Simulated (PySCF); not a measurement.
## Spinor energies of Lr⁸⁴⁺ (lawrencium, charge +84)

Start: [Ar] 3d1; 3d5/2 filled at m_j = +5/2. Calculated with PySCF 2.14 in an uncontracted even-tempered set (14 s from 36 bohr⁻², ratio 2.8; 13 p from 47 bohr⁻², ratio 2.8; 8 d from 47 bohr⁻², ratio 2.8; 3 f from 140 bohr⁻², ratio 3): generalised Hartree-Fock with the X2C-1e Hamiltonian and a Gaussian nucleus; one run each with spin-orbit coupling (SO) screened by Boettger's factors, then bare. This is a chosen level, not necessarily the ground level.

```csv
spinor shell,electrons,"ε, screened SO (eV)","ε, bare SO (eV)",weight of nominal j (bare SO),"rms radius, bare SO (bohr)"
1s1/2,2,-161740.5,-161733.4,1.000,0.0127
2s1/2,2,-37899.9,-37898.1,1.000,0.0513
2p1/2,2,-36982.0,-37134.7,1.000,0.0422
2p3/2,4,-30077.3,-30047.3,1.000,0.0532
3s1/2,2,-14739.7,-14739.2,1.000,0.127
3p1/2,2,-14363.5,-14402.8,1.000,0.119
3p3/2,4,-12519.8,-12511.5,1.000,0.139
3d5/2,1,-11772.0,-11757.4,1.000,0.121
```

| quantity | screened SO | bare SO |
| --- | --- | --- |
| E (hartree) | -28470.47135 | -28478.77769 |
| M_J | 5/2 | 5/2 |
| ⟨J²⟩ | 8.750 | 8.750 |
| ⟨L²⟩ | 6.280 | 6.293 |
| ⟨S²⟩ | 1.030 | 1.043 |

Each row is a mean over spinors that exchange with the open shell spreads, by up to 39.864 eV (3p3/2).

Breit and QED terms are absent; they matter most for the inner s and p1/2 levels.

Densities and radii are taken from the X2C orbitals without a picture-change correction, which distorts them close to the nucleus.
